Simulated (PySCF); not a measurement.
This PySCF input asks for the NMR shieldings of SMILES [SiH3]c1c[se]cn1, C$_{3}$H$_{5}$NSeSi; the geometry comes from GFN2-xTB.

```python
import basis_set_exchange as bse
import numpy as np
from pyscf import gto, dft
from pyscf.prop import nmr

atoms = """
Si    1.866496   -0.311051   -0.083099
C     0.015681    0.033103   -0.021505
C    -0.589622    1.239719   -0.208212
Se   -2.435367    1.126784   -0.032754
C    -2.053888   -0.693990    0.293814
N    -0.819038   -1.003951    0.252326
H     2.448432    0.551071   -1.115656
H     2.447288    0.020908    1.220672
H     2.056659   -1.722063   -0.399423
H    -0.098642    2.169553   -0.431452
H    -2.832574   -1.407412    0.499326
"""
names = dict.fromkeys(["Si", "C", "Se", "N", "H"], "pcSseg-1")
basis = {el: gto.basis.parse(bse.get_basis(n, elements=[el], fmt="nwchem")) for el, n in names.items()}
mol = gto.M(atom=atoms, basis=basis, charge=0, verbose=0)
mf = dft.RKS(mol, xc="PBE0")
mf.grids.level = 2
mf.grids.alignment = dft.numint.BLKSIZE   # the property module wants whole blocks of grid points
mf.conv_tol = 1e-9
mf.kernel()

calc = nmr.RKS(mf)   # GIAO
C = mf.mo_coeff
Co = C[:, mf.mo_occ > 0]
resp = mf.gen_response(singlet=True, hermi=2)
def vind(x):   # induced exchange potential for any number of trial vectors
    d = np.einsum("pi,xij,qj->xpq", C, 2 * x.reshape(-1, C.shape[1], Co.shape[1]), Co, optimize=True)
    return np.einsum("xpq,pi,qj->xij", resp(d - d.transpose(0, 2, 1)), C, Co, optimize=True).ravel()
mo1, _ = nmr.rhf.solve_mo1(calc, with_cphf=vind)
sigma = calc.kernel(mo1)
for i, s in enumerate(sigma):   # ppm
    print("%2d %-2s %9.2f" % (i, mol.atom_pure_symbol(i), np.trace(s) / 3))
```

Problem. What are the results?

Solution. 
```
 0 Si    428.09
 1 C      35.16
 2 C      41.15
 3 Se   1011.14
 4 C      20.93
 5 N    -114.82
 6 H      27.14
 7 H      27.03
 8 H      26.88
 9 H      23.79
10 H      22.62
```

These numbers come from an equivalent density-fitted implementation of the same equations, which agrees with the script to about 0.01 ppm for H and up to a few tenths of a ppm for heavy atoms, so last digits may differ.

Relativistic effects, spin–orbit coupling among them, are left out; they matter for Se and for the light atoms bonded to it.

Size and cost of the density-fitted run: 158 basis functions, 53 s wall time on 1 thread of an Intel Xeon, shared host; peak memory 0.81 GiB.
